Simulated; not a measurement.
The numbers below are computed, except where a source is named.
Species: Mt XXIV. Configuration: [Xe] 4f14 5d10 5f(5/2: 6, 7/2: 1) 6s1 (not the ground configuration).

Level of theory: Dirac Kohn-Sham, relativistic LDA (MacDonald-Vosko exchange, VWN5 correlation), spin-unpolarised, spherical densities, finite nucleus; Fermi nuclear charge, rms radius 6.02 fm (estimated from 0.836 A^(1/3) + 0.57 fm) (a radial shooting solver on a logarithmic mesh with Libxc functionals).

Energy parts (eV):
| part | energy |
|---|---|
| total | -1186461.83 |
| kinetic | 1634938.42 |
| electron-nucleus | -3187220.21 |
| Hartree | 379058.49 |
| exchange-correlation | -13238.54 |

Orbitals (lengths in bohr, moments of r in powers of bohr; r(max) is where P^2 peaks; r(90%) holds 90 % of the orbital's charge):
| orbital | occ. | eigenvalue (eV) | <r^4> | r(90%) | <r^2> | r(max) |
|---|---|---|---|---|---|---|
| 1s1/2 | 2 | -176757.5 | 7.600e-08 | 0.0197 | 0.0001570 | 0.005724 |
| 2s1/2 | 2 | -35890.39 | 9.297e-06 | 0.0688 | 0.002240 | 0.03675 |
| 2p1/2 | 2 | -34931.68 | 4.932e-06 | 0.0583 | 0.001462 | 0.02446 |
| 2p3/2 | 4 | -25815.20 | 0.00001346 | 0.0753 | 0.002609 | 0.03586 |
| 3s1/2 | 2 | -9950.658 | 0.0003320 | 0.168 | 0.01470 | 0.1052 |
| 3p1/2 | 2 | -9489.390 | 0.0002696 | 0.160 | 0.01289 | 0.09598 |
| 3p3/2 | 4 | -7294.560 | 0.0005555 | 0.191 | 0.01883 | 0.1181 |
| 3d3/2 | 4 | -6576.411 | 0.0003352 | 0.169 | 0.01380 | 0.08940 |
| 3d5/2 | 6 | -6184.980 | 0.0004044 | 0.177 | 0.01532 | 0.09493 |
| 4s1/2 | 2 | -3181.045 | 0.006234 | 0.346 | 0.06602 | 0.2327 |
| 4p1/2 | 2 | -2957.976 | 0.006033 | 0.344 | 0.06420 | 0.2269 |
| 4p3/2 | 4 | -2336.242 | 0.01125 | 0.402 | 0.08830 | 0.2677 |
| 4d3/2 | 4 | -1988.817 | 0.01070 | 0.399 | 0.08397 | 0.2534 |
| 4d5/2 | 6 | -1884.379 | 0.01247 | 0.414 | 0.09089 | 0.2641 |
| 4f5/2 | 6 | -1425.993 | 0.01030 | 0.396 | 0.07818 | 0.2161 |
| 4f7/2 | 8 | -1395.328 | 0.01106 | 0.403 | 0.08122 | 0.2206 |
| 5s1/2 | 2 | -1187.181 | 0.08760 | 0.667 | 0.2521 | 0.4626 |
| 5p1/2 | 2 | -1088.020 | 0.09529 | 0.682 | 0.2613 | 0.4672 |
| 5p3/2 | 4 | -905.4142 | 0.1687 | 0.787 | 0.3490 | 0.5418 |
| 5d3/2 | 4 | -758.1213 | 0.2097 | 0.834 | 0.3843 | 0.5582 |
| 5d5/2 | 6 | -729.9153 | 0.2400 | 0.862 | 0.4117 | 0.5786 |
| 5f5/2 | 6 | -550.9767 | 0.3602 | 0.961 | 0.4926 | 0.6098 |
| 5f7/2 | 1 | -544.1384 | 0.3804 | 0.974 | 0.5069 | 0.6195 |
| 6s1/2 | 1 | -571.5332 | 0.9481 | 1.20 | 0.8438 | 0.8675 |

The highest occupied level is 5f7/2 at -544.14 eV. The density falls to 0.001 e/bohr^3 at r = 1.72 bohr. The electron density at the nucleus is 2.615e+07 e/bohr^3.

The run behind this took 0.13 s on one thread (processor not recorded).
